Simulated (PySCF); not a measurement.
Magnetic shielding above rings: a mixed set.

NICS = −σ at a ghost point: NICS(0) at the centroid of the ring atoms, NICS(1) 1 Å to either side along the normal of their mean plane, zz for the tensor component along that normal. Level: GIAO PBE0/pcSseg-1 (PySCF, non-relativistic, gas phase) on the GFN2-xTB geometries, one conformer each. Atom numbers follow the mapped SMILES.

Question: Order these rings by mean NICS(1)zz, lowest (most negative) first (ppm).
A. ring C3–C4–C5–N6–C9 in `[N:1]#[C:2][C@H:3]1[CH2:4][CH2:5][N:6]([SiH2:7][PH2:8])[CH2:9]1`
B. ring C2–C3–C4–C6–P7–C8 in `[CH3:1][c:2]1[cH:3][c:4]([Cl:5])[cH:6][p:7][c:8]1[CH3:9]`
C. ring C1–C2–O3–C4–C10 in `[cH:1]1[cH:2][o:3][c:4](-[c:5]2[cH:6][cH:7][cH:8][s:9]2)[cH:10]1`
D. ring C3–C4–C5–C6–Si7–C8 in `[O:1]=[CH:2][C@@H:3]1[CH2:4][CH2:5][CH2:6][SiH2:7][CH2:8]1`
E. ring C4–C5–C6–O7–Si8 in `[CH3:1][CH:2]([CH3:3])[C@@H:4]1[CH2:5][CH2:6][O:7][Si@@H:8]1[F:9]`
F. ring C5–N6–C7–C9–N10 in `[F:1][C:2]([F:3])([F:4])[c:5]1[n:6][c:7]([Cl:8])[cH:9][nH:10]1`
G. ring C3–C4–C5–C6 in `[N:1]#[C:2][C@@H:3]1[CH2:4][CH2:5][C@@H:6]1[NH:7][SiH2:8][PH2:9]`

Answer: F (-28.8), B (-24.4), C (-22.9), A (-6.0), E (-2.7), G (2.6), D (3.7).

```json
{"SMILES": "FC(F)(F)c1nc(Cl)c[nH]1", "ring": "5-membered ring with 2 N; formal bonds all aromatic", "NICS(0)": "-14.0", "NICS(1)": "-11.2", "NICS(1)zz": "-28.8", "HOMA": "0.95", "rms pucker (Å)": "0.00", "ring atoms with four or more neighbours": "0"}
{"SMILES": "Cc1cc(Cl)cpc1C", "ring": "6-membered ring with P; formal bonds all aromatic", "NICS(0)": "-7.9", "NICS(1)": "-10.3", "NICS(1)zz": "-24.4", "HOMA": "0.93", "rms pucker (Å)": "0.00", "ring atoms with four or more neighbours": "0"}
{"SMILES": "c1coc(-c2cccs2)c1", "ring": "5-membered ring with O; formal bonds all aromatic", "NICS(0)": "-10.6", "NICS(1)": "-9.3", "NICS(1)zz": "-22.9", "HOMA": "0.49", "rms pucker (Å)": "0.00", "ring atoms with four or more neighbours": "0"}
{"SMILES": "N#C[C@H]1CCN([SiH2]P)C1", "ring": "5-membered ring with N; formal bonds all single", "NICS(0)": "-6.7", "NICS(1)": "-4.2", "NICS(1)zz": "-6.0", "HOMA": "–", "rms pucker (Å)": "0.17", "ring atoms with four or more neighbours": "4"}
{"SMILES": "CC(C)[C@@H]1CCO[Si@@H]1F", "ring": "5-membered ring with O and Si; formal bonds all single", "NICS(0)": "-5.7", "NICS(1)": "-3.3", "NICS(1)zz": "-2.7", "HOMA": "–", "rms pucker (Å)": "0.15", "ring atoms with four or more neighbours": "4"}
{"SMILES": "N#C[C@@H]1CC[C@@H]1N[SiH2]P", "ring": "4-membered carbocycle; formal bonds all single", "NICS(0)": "-1.6", "NICS(1)": "-1.4", "NICS(1)zz": "2.6", "HOMA": "–", "rms pucker (Å)": "0.09", "ring atoms with four or more neighbours": "4"}
{"SMILES": "O=C[C@@H]1CCC[SiH2]C1", "ring": "6-membered ring with Si; formal bonds all single", "NICS(0)": "-2.2", "NICS(1)": "-2.0", "NICS(1)zz": "3.7", "HOMA": "–", "rms pucker (Å)": "0.25", "ring atoms with four or more neighbours": "6"}
```

NICS(0) gives another order. The isotropic NICS(1) gives another order. HOMA uses Krygowski's 1993 parameters; it is left out where a ring has a four-coordinate atom, a triple bond, no multiple bond or a kind of bond without parameters. NICS(1) and NICS(1)zz are means over the two faces.

Time and hardware: 7 timed runs behind this (PBE0/pcSseg-1 NMR shielding; inputs of 12 to 22 atoms) took 26 s to 2.2 min of wall time each (median 78 s), on one thread of various AMD EPYC, Arm Neoverse and Intel Xeon processors (where recorded). Some machines were shared with other jobs, which can slow a run.
